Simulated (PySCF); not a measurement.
C4H8BN, SMILES C1B(N)CC=C1. Atoms are numbered in the order given.

```xyz
14

N      0.0000     0.0000     2.1902
B      0.0000     0.0000     0.7954
C      0.0000    -1.2941    -0.1433
C      0.0000    -0.6714    -1.5235
C      0.0000     0.6714    -1.5235
C      0.0000     1.2941    -0.1433
H      0.0000     0.8469     2.7464
H      0.0000    -0.8469     2.7464
H     -0.8791    -1.9479     0.0202
H      0.8791    -1.9479     0.0202
H      0.0000    -1.2708    -2.4402
H      0.0000     1.2708    -2.4402
H     -0.8791     1.9479     0.0202
H      0.8791     1.9479     0.0202
```
Charge 0, spin multiplicity 1.

Geometry optimised at B3LYP-D3(BJ)/def2-SVP. This is a generated structure with no PubChem entry under its InChIKey; it may be hypothetical. One conformer was computed; it need not be the lowest.

The numbers are results of PBE/def2-TZVP (PySCF), not measurements.

ESP charges are fitted to the potential on shells at 1.4 to 2.0 van der Waals radii. Atomic charges (e):

| atom | IAO | Löwdin | meta-Löwdin | ESP fit |
|---|---|---|---|---|
| N1 | -0.53 | 0.08 | -0.42 | -1.11 |
| B2 | 0.26 | -0.64 | 0.16 | 0.57 |
| C3 | ___ | -0.19 | -0.34 | -0.18 |
| C4 | -0.15 | -0.15 | -0.13 | -0.20 |
| C5 | -0.15 | -0.15 | -0.13 | -0.20 |
| C6 | ___ | -0.19 | -0.34 | -0.18 |
| H7 | 0.27 | 0.18 | 0.24 | 0.42 |
| H8 | 0.27 | 0.18 | 0.24 | 0.42 |
| H9 | ___ | 0.16 | 0.12 | 0.06 |
| H10 | ___ | 0.16 | 0.12 | 0.06 |
| H11 | ___ | 0.13 | 0.11 | 0.12 |
| H12 | ___ | 0.13 | 0.11 | 0.12 |
| H13 | ___ | 0.16 | 0.12 | 0.06 |
| H14 | ___ | 0.16 | 0.12 | 0.06 |

Task: Complete the blanks. (Estimate from the structure and the level; the computed values follow.)

Result: 
- C3, IAO: -0.43
- C6, IAO: -0.43
- H9, IAO: 0.15
- H10, IAO: 0.15
- H11, IAO: 0.14
- H12, IAO: 0.14
- H13, IAO: 0.15
- H14, IAO: 0.15

Computed Mayer and Wiberg (Löwdin basis) orders of the bonds:
| bond | Mayer | Wiberg |
|---|---|---|
| N1–B2 | 1.45 | 1.87 |
| B2–C3 | 1.03 | 1.13 |
| C3–C4 | 1.00 | 1.19 |
| C4–C5 | 1.91 | 1.99 |
| B2–C6 | 1.03 | 1.13 |
| C5–C6 | 1.00 | 1.19 |
| N1–H7 | 0.91 | 0.89 |
| N1–H8 | 0.91 | 0.89 |
| C3–H9 | 0.91 | 0.81 |
| C3–H10 | 0.91 | 0.81 |
| C4–H11 | 0.96 | 0.85 |
| C5–H12 | 0.96 | 0.85 |
| C6–H13 | 0.91 | 0.81 |
| C6–H14 | 0.91 | 0.81 |
